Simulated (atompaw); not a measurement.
How hard is this Np (Z = 93) PAW (atompaw) potential?

```
Element                 : neptunium
Generator               : atompaw 4.2.0.5
Type                    : PAW
Functional              : PBE
Relativity              : scalar-relativistic
Frozen core             : [Xe] 4f14 5d10
Valence charge          : 15
Reference configuration : 5f4 6s2 6p6 6d2 7s1 7p0
Partial waves           : 6s (bound): rc 1.85 bohr; 7s (bound): rc 2.10 bohr; 6p (bound): rc 2.35 bohr; 7p (bound, empty): rc 2.60 bohr; 6d (bound): rc 3.00 bohr; 6d channel at 2.3 Ry: rc 3.00 bohr; 5f (bound): rc 3.00 bohr; 5f channel at 3.2 Ry: rc 1.25 bohr
Local potential         : ultrasoft scheme with l = 4 at 0 Ry, radius 2.65 bohr
Core correction         : smooth core density matched at 1.60 bohr
Augmentation charge     : sinc compensation charge, radius 2.65 bohr; PAW radius 3.00 bohr; waves and projectors: custom polynom gramschmidtortho
```

The pseudo-atom Hamiltonian at the reference potential is diagonalised in spherical Bessel functions j_l(qr) that vanish at 20 bohr, with q² up to the cutoff. All-electron valence levels (Ry): 6s -3.6092, 7s -0.2935, 6p -1.7067, 7p -0.0757, 6d -0.1340, 5f -0.2555.

Task: How do the lowest levels (Ry) of each channel move with the cutoff, and are there ghosts?

Result:

```json
{"cutoff (Ry)": "8", "s #1": "-3.6048", "s #2": "-0.2922", "p #1": "-1.6733", "p #2": "-0.0745", "p #3": "0.0484", "d #1": "-0.1328", "d #2": "0.0457", "f #1": "-0.2089", "f #2": "0.0896", "Σ f·Δε (mRy)": "399.9"}
{"cutoff (Ry)": "12", "s #1": "-3.6073", "s #2": "-0.2935", "p #1": "-1.7058", "p #2": "-0.0755", "p #3": "0.0480", "d #1": "-0.1338", "d #2": "0.0456", "f #1": "-0.2533", "f #2": "0.0895", "Σ f·Δε (mRy)": "18.8"}
{"cutoff (Ry)": "15", "s #1": "-3.6076", "s #2": "-0.2935", "p #1": "-1.7062", "p #2": "-0.0756", "p #3": "0.0480", "d #1": "-0.1338", "d #2": "0.0456", "f #1": "-0.2547", "f #2": "0.0895", "Σ f·Δε (mRy)": "10.0"}
{"cutoff (Ry)": "21", "s #1": "-3.6090", "s #2": "-0.2935", "p #1": "-1.7066", "p #2": "-0.0756", "p #3": "0.0479", "d #1": "-0.1340", "d #2": "0.0456", "f #1": "-0.2553", "f #2": "0.0895", "Σ f·Δε (mRy)": "2.4"}
{"cutoff (Ry)": "25", "s #1": "-3.6090", "s #2": "-0.2935", "p #1": "-1.7067", "p #2": "-0.0756", "p #3": "0.0479", "d #1": "-0.1340", "d #2": "0.0456", "f #1": "-0.2555", "f #2": "0.0895", "Σ f·Δε (mRy)": "0.8"}
{"cutoff (Ry)": "35", "s #1": "-3.6091", "s #2": "-0.2935", "p #1": "-1.7067", "p #2": "-0.0756", "p #3": "0.0479", "d #1": "-0.1340", "d #2": "0.0456", "f #1": "-0.2555", "f #2": "0.0894", "Σ f·Δε (mRy)": "0.2"}
{"cutoff (Ry)": "400", "s #1": "-3.6092", "s #2": "-0.2935", "p #1": "-1.7067", "p #2": "-0.0756", "p #3": "0.0479", "d #1": "-0.1340", "d #2": "0.0456", "f #1": "-0.2555", "f #2": "0.0894", "Σ f·Δε (mRy)": "0.0"}
```

Result: no extra level below or beside the all-electron valence levels (s, p, d, f tested); 10 mRy is reached at 18 Ry and 1 mRy at 25 Ry.

Time and hardware: the atompaw run behind this took 14 s of wall time on one thread (processor not recorded).
